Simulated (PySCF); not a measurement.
## AsH3Se2S

The system: AsH3Se2S, a small molecule; neutral, singlet. The structure, one conformer, was relaxed in the gas phase by PBE0-D3(BJ)/def2-SVP. No frequency run checks that it is a minimum.

SMILES: S[As]([SeH])[SeH]

Coordinates in Å:
```
Se1     2.052   -0.178    0.867
As2     0.177    0.157   -0.576
Se3    -1.500   -1.304    0.318
S4     -0.472    1.998    0.553
H5      2.893   -0.563   -0.279
H6     -1.432   -2.184   -0.862
H7     -1.687    2.041   -0.043
```

Shieldings: GIAO PBE0/pcSseg-2. Shifts are against computed references at the same level: H TMS (σ 31.24 ppm). Core levels by delta-SCF with SCAN, pcX-2 on the ionised atom and pcseg-1 elsewhere, spin-free X2C (2p3/2 is the spin-free 2p value less a third of a first-order spin-orbit splitting); from the vacuum level, for chosen atoms.

Problem. Give the NMR and core-level values of the distinct atoms.

Solution. 
```csv
atoms,bonded to,σ (ppm),δ (ppm),core level (eV)
Se1,1 As + 1 H,1722.6,-,-
As2,1 S + 2 Se,911.1,-,-
Se3,1 As + 1 H,1644.4,-,-
S4,1 As + 1 H,552.9,-,2p3/2 169.33
H5,1 Se,28.62,2.63,-
H6,1 Se,28.34,2.90,-
H7,1 S,29.36,1.89,-
```

Values are those of this one static structure; atoms that internal rotation interchanges would show their mean in an NMR spectrum.

Problem. By CAM-B3LYP/def2-SVPD (TDDFT singlets, Tamm-Dancoff triplets, ionisation by delta-SCF), where does absorption start, and what does vertical ionisation take?

Solution. The lowest singlet lies at 4.10 eV (f 0.007), the strongest of the first 6 at 5.21 eV (f 0.115), the lowest triplet at 3.62 eV; vertical ionisation takes 8.79 eV.

Shieldings and excitations lack spin-orbit coupling, which matters at and next to atoms heavier than Zn.

The 3 runs behind this took 4.4 min in all, one thread each of Arm Neoverse V1 on a shared host, launched as `OMP_NUM_THREADS=1 python cluster_run.py task.json out`.
